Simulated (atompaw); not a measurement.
## Pseudopotential generation for Re: PAW (atompaw), PBE, scalar-relativistic.

rhenium (Re), PAW, made with atompaw 4.2.0.5 (PBE, scalar-relativistic). Core [Xe] 4f14, reference 5d5 6s1.5 6p0.5. Waves: 6s (bound): rc 2.80 bohr; 6s channel at 0.05 Ry: rc 3.00 bohr; 6p (bound): rc 3.00 bohr; 6p channel at 4.85 Ry: rc 3.00 bohr; 5d (bound): rc 1.95 bohr; 5d channel at 1.2 Ry: rc 3.00 bohr. Local part: bessel scheme, radius 2.30 bohr. Core correction: smooth core density matched at 1.75 bohr. Augmentation charge: sinc compensation charge, radius 2.20 bohr; PAW radius 3.00 bohr; waves and projectors: custom rrkj vanderbiltortho.

All-electron outer shells of the reference configuration (PBE, scalar-relativistic, ld1.x):

| shell | level (eV) | outermost node (bohr) | outermost maximum (bohr) |
| --- | --- | --- | --- |
| 5p | -47.90 | 0.56 | 1.06 |
| 4f | -43.19 | – | 0.41 |
| 6s | -6.54 | 1.24 | 2.54 |
| 5d | -6.17 | 0.62 | 1.41 |
| 6p | -1.75 | 1.48 | 3.56 |

(1) Does the generator finish with these settings?

Answers

(1) No. atompaw 4.2.0.5 stopped with "atompaw: The overlap operator has at least one negative eigenvalue!": the overlap operator built from these waves and projectors is not positive definite.

Timing: the atompaw run behind this lasted 19 s of wall time on one thread (processor not recorded).
